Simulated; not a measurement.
# Energy profile

The step: CH₄BFO₂ ([CH3][O][B]([OH])[F]) → CH₄O ([CH3][OH]) + BOF (still joined by a long B–O bond); bonds formed: O2–H5; bonds broken: O4–H5; bonds weakened to dative contacts: B1–O2 (atoms numbered as in the saddle structure below).

```xyz
9
angstrom
B -0.8976 0.7659 -0.7827
O -0.5135 -0.2442 0.3033
C 0.8386 -0.4140 0.7382
O -1.4070 0.0115 -1.6848
H -0.9138 -0.7924 -0.5922
F -0.6196 2.0324 -0.5463
H 0.8670 -1.2393 1.4474
H 1.1542 0.5058 1.2289
H 1.4916 -0.6256 -0.1118
```

Electronic energies by CCSD(T) at an estimated basis limit (MP2 extrapolated from triple and quadruple zeta, plus CCSD(T) − MP2 in triple zeta), on PBE0-D4/def2-TZVP structures; CH$_{4}$BFO$_{2}$, singlet; no counterpoise correction. Basis: def2-TZVPP and def2-QZVPP; cores frozen in the correlated methods. Extrapolation: Hartree–Fock as exp(−7.88 √X), correlation as X^−2.97.

Task: Give the profile in eV, counted from the start structure. (To be estimated.)

Result: Computed:
```tsv
point	eV
start structure	0.000
saddle	2.435
end structure	2.004
separated: BOF (linked as [O][B][F]; B1, O4, F6; singlet) + CH$_{4}$O (linked as [CH3][OH]; O2, C3, H5, H7, H8, H9; singlet)	2.501
```

T1 diagnostic: at most 0.016.

For scale, one of the runs: CCSD(T)/def2-TZVPP, 211 basis functions, launched by `dft run in.yaml --threads 4 --pin off --events-out ev --progress --plain --max-ram 9574MiB`. Hardware: 4 CPU threads of an Intel Xeon, shared host. Wall time 110 s; peak host memory 3.3 GiB.
